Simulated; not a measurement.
The numbers below are computed, except where a source is named.
Species: Mg I. Configuration: [Ne] 3s1 3p(1/2: 1, 3/2: 0) (not the ground configuration). Code: a radial shooting solver on a logarithmic mesh with Libxc functionals. Model: Dirac Kohn-Sham, BLYP, spin-unpolarised, spherical densities, finite nucleus; Fermi nuclear charge, rms radius 3.057 fm.

Unscreened Slater integrals over Kohn-Sham orbitals (hartree). Large and small components are both included. Empty in this configuration: 3p3/2.

integral            value
F0(3p1/2,3p1/2)   0.21135
F0(3p1/2,3s1/2)   0.24475
G1(3p1/2,3s1/2)   0.14587
F0(3p1/2,2p3/2)   0.29380
G2(3p1/2,2p3/2)  0.011155
F0(3p1/2,2p1/2)   0.29386
G0(3p1/2,2p1/2)  0.012241
F0(3p1/2,3p3/2)   0.21111
G2(3p1/2,3p3/2)   0.10374
F0(3s1/2,3s1/2)   0.30051
F0(3s1/2,2p3/2)   0.40438
G1(3s1/2,2p3/2)  0.023501
F0(3s1/2,2p1/2)   0.40447
G1(3s1/2,2p1/2)  0.023448
F0(3s1/2,3p3/2)   0.24437
G1(3s1/2,3p3/2)   0.14539
F0(2p3/2,2p3/2)    1.3435
F2(2p3/2,2p3/2)   0.60580
F0(2p3/2,2p1/2)    1.3458
G2(2p3/2,2p1/2)   0.60629
F0(2p3/2,3p3/2)   0.29315
F2(2p3/2,3p3/2)  0.030725
G0(2p3/2,3p3/2)  0.012219
G2(2p3/2,3p3/2)  0.011152
F0(2p1/2,2p1/2)    1.3481
F0(2p1/2,3p3/2)   0.29320
G2(2p1/2,3p3/2)  0.011143
F0(3p3/2,3p3/2)   0.21086
F2(3p3/2,3p3/2)   0.10363

Cost: the calculation behind this took 0.07 s on one thread (processor not recorded).
